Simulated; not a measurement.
Species: Ar II. Configuration: [Ne] 3s2 3p5 (the NIST ground configuration). Method: scalar-relativistic Kohn-Sham, revPBE, spin-polarised, spherical densities, finite nucleus; open shells are filled with parallel spins first; Fermi nuclear charge, rms radius 3.4274 fm; computed with a radial shooting solver on a logarithmic mesh with Libxc functionals.

Local quantities along the radius. ELF = 1/(1 + alpha^2) is the electron localisation function; alpha = (tau - tau_W)/tau_unif compares the Pauli kinetic energy density with that of the uniform gas (summed over spins); r v_xc is r times the local exchange-correlation potential of spin up (hartree bohr); s = |grad rho|/(2 (3 pi^2)^(1/3) rho^(4/3)) is the reduced gradient. tau is taken from the large components.

| r (bohr) | ELF | alpha | r v_xc | s |
|---|---|---|---|---|
| 0.003556 | 1.000 | 0.01193 | -0.09028 | 0.4331 |
| 0.004521 | 1.000 | 0.01235 | -0.1037 | 0.4275 |
| 0.005747 | 1.000 | 0.01298 | -0.1205 | 0.4254 |
| 0.007306 | 1.000 | 0.01391 | -0.1413 | 0.4266 |
| 0.009287 | 1.000 | 0.01526 | -0.1667 | 0.4315 |
| 0.01181 | 1.000 | 0.01722 | -0.1973 | 0.4402 |
| 0.01501 | 1.000 | 0.02012 | -0.2333 | 0.4536 |
| 0.01908 | 0.999 | 0.02459 | -0.2749 | 0.4728 |
| 0.02426 | 0.999 | 0.03179 | -0.3214 | 0.4993 |
| 0.03083 | 0.998 | 0.04412 | -0.3712 | 0.5355 |
| 0.0392 | 0.996 | 0.06688 | -0.4212 | 0.5846 |
| 0.04983 | 0.987 | 0.1129 | -0.4667 | 0.6497 |
| 0.06335 | 0.956 | 0.2152 | -0.5013 | 0.7315 |
| 0.08053 | 0.826 | 0.4586 | -0.5193 | 0.8153 |
| 0.1024 | 0.502 | 0.9953 | -0.5199 | 0.8385 |
| 0.1301 | 0.261 | 1.681 | -0.5116 | 0.6820 |
| 0.1654 | 0.288 | 1.574 | -0.5588 | 0.4046 |
| 0.2103 | 0.546 | 0.9116 | -0.6940 | 0.2922 |
| 0.2674 | 0.780 | 0.5306 | -0.8132 | 0.3620 |
| 0.3399 | 0.857 | 0.4087 | -0.8736 | 0.5207 |
| 0.4321 | 0.818 | 0.4716 | -0.8484 | 0.7569 |
| 0.5493 | 0.478 | 1.045 | -0.7347 | 1.044 |
| 0.6983 | 0.108 | 2.872 | -0.5777 | 0.9010 |
| 0.8877 | 0.257 | 1.699 | -0.7422 | 0.2930 |
| 1.128 | 0.775 | 0.5383 | -0.9144 | 0.3420 |
| 1.435 | 0.875 | 0.3774 | -0.9799 | 0.6048 |
| 1.824 | 0.830 | 0.4518 | -0.9066 | 0.9758 |
| 2.318 | 0.649 | 0.7348 | -0.6992 | 1.604 |
| 2.947 | 0.293 | 1.554 | -0.5050 | 2.830 |
| 3.747 | 0.052 | 4.271 | -0.4601 | 5.686 |
| 4.763 | 0.004 | 16.48 | -0.3123 | 13.96 |

On this mesh the ELF has minima near r = 0.15, 0.70 bohr, which separate the shells, and maxima near 0.34 (0.86), 1.4 (0.88).

Cost: the run behind this took 0.13 s of wall time on one thread (processor not recorded).
